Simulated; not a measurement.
Isolated molecules relaxed with PBE0-D4/def2-TZVP; ΔE leaves out vibrations. CBS: MP2 limit from def2 TZ/QZ plus the TZ coupled-cluster correction, frozen cores. This one scheme is used for every species. Functionals use def2-TZVPP. For Ge outer-core shells are correlated without core-valence functions, which leaves a few kJ/mol of doubt a bond. Scalar relativity is left out up to krypton. One conformer a species, not always the lowest.

`[F][GeH2][O]C(F)(F)F` + `BC` → `C[BH][GeH2][F]` + `OC(F)(F)F`  (formal exchange of groups at a Ge–O bond)

`[F][GeH2][O]C(F)(F)F`:

```xyz
9

F     2.003   -0.286   -1.042
Ge    0.924   -1.084    0.041
O    -0.693   -0.360   -0.238
C    -1.004    0.913   -0.015
F    -2.268    1.012    0.385
F    -0.232    1.470    0.940
F    -0.865    1.661   -1.111
H     0.736   -2.523   -0.421
H     1.399   -0.804    1.462
```

`BC`:

```xyz
7

B    -0.350    0.108   -0.799
C     0.212   -0.032    0.637
H    -1.183   -0.650   -1.211
H     0.083    0.934   -1.552
H    -0.461   -0.504    1.355
H     1.057   -0.733    0.513
H     0.642    0.878    1.058
```

`C[BH][GeH2][F]`:

Z-matrix (Å, degrees):
```
C
B 1 1.548
H 1 1.091 2 117.0
H 1 1.104 2 103.7 3 117.2
H 1 1.093 2 113.4 3 -129.6
Ge 2 2.063 1 121.8 3 -17.0
H 2 1.197 1 119.9 3 165.8
F 6 1.753 2 110.1 1 -173.2
H 6 1.543 2 114.5 1 -55.6
H 6 1.544 2 113.5 1 69.6
```

`OC(F)(F)F`:

Cartesian coordinates in Å:
```
O 0.880 0.631 0.133
C -0.114 -0.267 0.077
F -1.265 0.218 0.563
F 0.233 -1.322 0.790
F -0.368 -0.665 -1.177
H 0.634 1.405 -0.386
```

| level | ΔE (kJ/mol) | difference from CCSD(T)/CBS |
| --- | --- | --- |
| PBE-D4 | 31.8 | -13.2 |
| ωB97M-V | 49.0 | 4.0 |
| B2PLYP | 50.8 | 5.8 |
| PBE0 | 34.3 | -10.7 |
| MP2/def2-TZVPP | 54.0 | 9.0 |
| SCS-MP2/def2-TZVPP | 57.7 | 12.7 |
| CCSD/def2-TZVPP | 49.8 | 4.8 |
| CCSD(T)/def2-TZVPP | 49.3 | 4.3 |
| MP2/def2-QZVPP | 52.3 | 7.3 |
| CCSD/CBS(def2) | 45.4 | 0.4 |
| CCSD(T)/CBS | 45.0 | 0 |

Largest T1 diagnostic among the species: 0.012.

In def2-TZVPP, CCSD(T) changes the Hartree–Fock value by −15.7 kJ/mol (the triples alone add −0.5 kJ/mol) and MP2 changes it by −11.0 kJ/mol. From PBE to PBE0 (25 % exact exchange), in def2-TZVPP and without D4, ΔE moves by +3.8 kJ/mol.

CCSD(T)/CBS has its own doubt, a few kJ/mol and more with outer-core shells, so smaller differences from it don't rank the levels.

Wall-clock times of runs on species here (6 to 10 atoms): PBE-D4/def2-TZVPP single point (4 runs), 1.4 to 6 s each on 2 to 4 threads; B97M-V/def2-TZVPP single point (2 runs), 3.1 to 3.9 s each on 2 threads; CCSD(T)/def2-QZVPP single point, 6.5 s on one NVIDIA H100 GPU, with 2 threads; MP2/def2-QZVPP single point (3 runs), 11 to 19 s each on 2 to 4 threads, plus one NVIDIA H100 GPU for one of the runs; PBE0-D4/def2-TZVP relaxation (4 runs), 12 to 49 s each on 2 to 4 threads, plus one NVIDIA H100 GPU for one of the runs; PBE0-D4/def2-TZVP vibrational analysis (2 runs), 38 to 60 s each on 2 threads. They ran on AMD EPYC 7R13 or Arm Neoverse V1 (where recorded). Some hosts and some GPUs were shared, and the program was a development build.
